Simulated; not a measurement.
Results of a calculation; reference values are marked as such.
All-electron atom: Lu II in [Xe] 4f14 6s2. Code: a radial shooting solver on a logarithmic mesh with Libxc functionals. Model: scalar-relativistic Kohn-Sham, PBE, spin-unpolarised, spherical densities, point nucleus.

Local quantities along the radius. ELF = 1/(1 + alpha^2) is the electron localisation function; alpha = (tau - tau_W)/tau_unif compares the Pauli kinetic energy density with that of the uniform gas. tau is taken from the large components.

r (bohr),ELF,alpha
0.001814,0.999,0.02711
0.002112,0.999,0.02885
0.002478,0.999,0.03123
0.002885,0.999,0.03418
0.003385,0.999,0.03825
0.003941,0.998,0.04339
0.004625,0.997,0.05067
0.005428,0.996,0.06076
0.006319,0.995,0.07423
0.007415,0.991,0.09468
0.008632,0.985,0.1235
0.01013,0.972,0.1698
0.01189,0.944,0.2432
0.01384,0.889,0.3540
0.01624,0.776,0.5374
0.01891,0.614,0.7937
0.02219,0.441,1.125
0.02604,0.342,1.386
0.03031,0.338,1.398
0.03557,0.425,1.163
0.04141,0.562,0.8820
0.04859,0.688,0.6736
0.05657,0.741,0.5906
0.06639,0.716,0.6298
0.0779,0.593,0.8282
0.09069,0.427,1.158
0.1064,0.342,1.387
0.1239,0.412,1.195
0.1454,0.588,0.8365
0.1706,0.713,0.6339
0.1986,0.715,0.6317
0.2331,0.551,0.9033
0.2714,0.311,1.490
0.3185,0.272,1.636
0.3707,0.471,1.060
0.4351,0.671,0.7005
0.5105,0.710,0.6395
0.5944,0.636,0.7565
0.6975,0.481,1.039
0.812,0.365,1.320
0.9529,0.370,1.305
1.118,0.474,1.054
1.302,0.551,0.9033
1.528,0.519,0.9623
1.778,0.367,1.313
2.087,0.188,2.079
2.449,0.137,2.515
2.851,0.250,1.733
3.346,0.622,0.7789
3.895,0.899,0.3358
4.571,0.978,0.1513
5.321,0.993,0.08193
6.245,0.997,0.05294
7.328,0.998,0.04519
8.531,0.997,0.05139
10.01,0.994,0.07757

On this mesh the ELF has minima near r = 0.030, 0.11, 0.32, 0.81, 2.4 bohr, which separate the shells, and maxima near 0.057 (0.74), 0.20 (0.71), 0.51 (0.71), 1.3 (0.55).

Timing: the run behind this needed 0.18 s of wall time on one thread of Arm Neoverse V2. The host was shared with other jobs.
